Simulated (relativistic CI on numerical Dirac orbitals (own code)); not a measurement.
Energy levels of Re⁶⁺

Calculated at this level of theory: Dirac-Coulomb-Breit CI, orbitals from a KLI potential per configuration, a model potential for QED, valence Slater integrals scaled by 0.9, P86 correlation estimate, and configurations built on the next ion tied to the tabulated ionisation energy (semi-empirical) (own radial code, finite nucleus).

Configuration list (outside the closed core [Kr] 4d10): 4f14 5s2 5p6 5d, 4f14 5s2 5p6 6s, 4f14 5s2 5p6 6p, 4f14 5s2 5p6 6d, 4f14 5s2 5p6 7s, 4f14 5s2 5p6 5f, 4f14 5s2 5p6 6f, 4f14 5s2 5p5 5d2, 4f14 5s2 5p6 5g, 4f14 5s2 5p4 5d3, 4f14 5s2 5p6 7p, 4f12 5s2 5p6 5d3, 4f13 5s2 5p6 5d2, 4f14 5s2 5p5 5d 5f, 4f14 5s2 5p6 7d, 4f14 5s 5p6 5d2, 4f14 5s2 5p6 7f, 4f14 5s2 5p5 5d 5g, 4f14 5s2 5p5 5d 6s, 4f13 5s2 5p6 5d 6s, 4f13 5s2 5p5 5d3, 4f14 5s2 5p5 5d 6p, 4f13 5s2 5p6 5d 6p, 4f14 5s2 5p5 6s2. Levels of other configurations are missing.

The lowest level is 4f14 5s2 5p6 5d 2D_3/2, with 98 % of that term; Hund's rules for 4f14 5s2 5p6 5d give 2D with J = 3/2, in agreement.

```tsv
No.	Configuration	Term	J	E (cm⁻¹)	%	Lifetime (s)
1	4f14 5s2 5p6 5d	2D	3/2	0	98	
2	4f14 5s2 5p6 5d	2D	5/2	10658	98	7.66e-02
3	4f14 5s2 5p6 6s	2S	1/2	118338	99	6.71e-05
4	4f14 5s2 5p6 6p	2P°	1/2	197080	99	1.01e-10
5	4f14 5s2 5p6 6p	2P°	3/2	218658	99	8.08e-11
6	4f14 5s2 5p6 5f	2F°	5/2	315252	94	4.75e-11
7	4f14 5s2 5p6 5f	2F°	7/2	316564	95	4.24e-11
8	4f14 5s2 5p6 6d	2D	3/2	329036	100	1.19e-10
9	4f14 5s2 5p6 6d	2D	5/2	332578	100	1.49e-10
10	5p5 5d2(3F)‡	4D°	1/2	348922	94	3.46e-07
11	5p5 5d2(3F)‡	4D°	3/2	350694	73	1.28e-07
12	5p5 5d2(3F)‡	4D°	5/2	355631	61	2.08e-07
13	4f14 5s2 5p6 7s	2S	1/2	359233	100	9.69e-11
14	5p5 5d2(3F)‡	4F°	7/2	361984	37	9.29e-08
15	5p5 5d2(3P)‡	4P°	5/2	362910	27	3.48e-09
16	5p5 5d2(3F)‡	4G°	9/2	366715	70	
17	5p5 5d2(3P)‡	4D°	7/2	366939	34	2.02e-07
18	5p5 5d2(3F)‡	4G°	11/2	369735	90	
19	5p5 5d2(3P)‡	4P°	5/2	369903	37	5.28e-09
20	5p5 5d2(3P)‡	4P°	3/2	370355	35	2.62e-08
21	5p5 5d2(1D)‡	2D°	3/2	373061	37	6.96e-10
22	5p5 5d2(3F)‡	2G°	7/2	378134	48	4.37e-07
23	5p5 5d2(3P)‡	4P°	1/2	378653	35	3.05e-08
24	5p5 5d2(1D)‡	2D°	5/2	381141	56	1.31e-08
25	5p5 5d2(3F)‡	4F°	9/2	383808	51	
26	5p5 5d2(1G)‡	2H°	11/2	384861	74	
27	5p5 5d2(3P)‡	4D°	7/2	385162	26	1.78e-09
28	5p5 5d2(3F)‡	4F°	3/2	386739	16	5.90e-10
29	4f13 5d2(3F)‡	4D°	5/2	387015	36	5.07e-09
30	4f13 5d2(3F)‡	4F°	7/2	388085	30	1.34e-09
31	4f13 5d2(3F)‡	2I°	11/2	389720	43	
32	5p5 5d2(3P)‡	4D°	5/2	390293	32	4.13e-10
33	4f13 5d2(3F)‡	4H°	9/2	390350	31	
34	4f14 5s2 5p6 7p	2P°	1/2	391105	54	5.77e-10
35	4f13 5d2(3F)‡	4D°	3/2	391769	26	3.03e-09
36	5p5 5d2(1D)‡	2F°	7/2	392029	51	1.74e-10
37	4f14 5s2 5p6 7p	2P°	1/2	393989	45	2.94e-10
38	4f13 5d2(3F)‡	4F°	9/2	396400	59	
39	4f13 5d2(3F)‡	4D°	7/2	396716	44	4.20e-09
40	4f13 5d2(3F)‡	4I°	13/2	396946	67	7.59e-02
41	4f13 5d2(3F)‡	2F°	5/2	397071	34	2.37e-10
42	4f13 5d2(3F)‡	4S°	3/2	397401	22	5.09e-10
43	4f13 5d2(3F)‡	4D°	1/2	398680	45	1.36e-06
44	4f13 5d2(3F)‡	4H°	11/2	399322	54	
45	5p5 5d2(1G)‡	2G°	9/2	399677	52
```

Energies count from the lowest computed level; ° marks odd parity; lifetimes are radiative, by E1, M1, E2 decay to levels of this space only; some are left blank where a channel outside the calculation adds to the decay or the decay crosses a small, uncertain gap. Percentages are summed over parent terms; the parents shown are those of the largest component, closed shells are left out there. ‡ marks configurations that were not tied to measured data.

The mean weight of the leading LS term, summed over parents, in these 45 levels is 58 %, and that of the leading jj configuration (from the same eigenvectors) 75 %, so jj coupling describes them better and the LS labels are nominal.

Configurations that consist of the next ion and one excited electron were tied to the tabulated ionisation energy; Rydberg ones are usually within 1,000 to 3,000 cm⁻¹ and the lowest ones within about 6,000 (9,000 in d shells), while levels on excited terms of the next ion carry the error of that term, and the other configurations can be misplaced by 10,000 cm⁻¹ or more. Rates follow the energies as ν³ (E1, M1) or ν⁵ (E2), so rates, branching and lifetimes can be off by large factors. Levels and lines within the n = 5 or 6 shells can be off by up to 10 % or somewhat more, and those that change n by about 2 %, since core polarisation is missing. Levels that differ in their count of f electrons can be misplaced by several ten thousand cm⁻¹, since the correlation energy of f electrons is missing or only estimated; rates across such gaps can be off by orders of magnitude.

LS names give the leading component of a level, which can be under half, so a name can repeat, a term be missing and a line seem to break the LS rules.

The calculation behind this needed 6.8 s of wall time on one thread (processor not recorded).
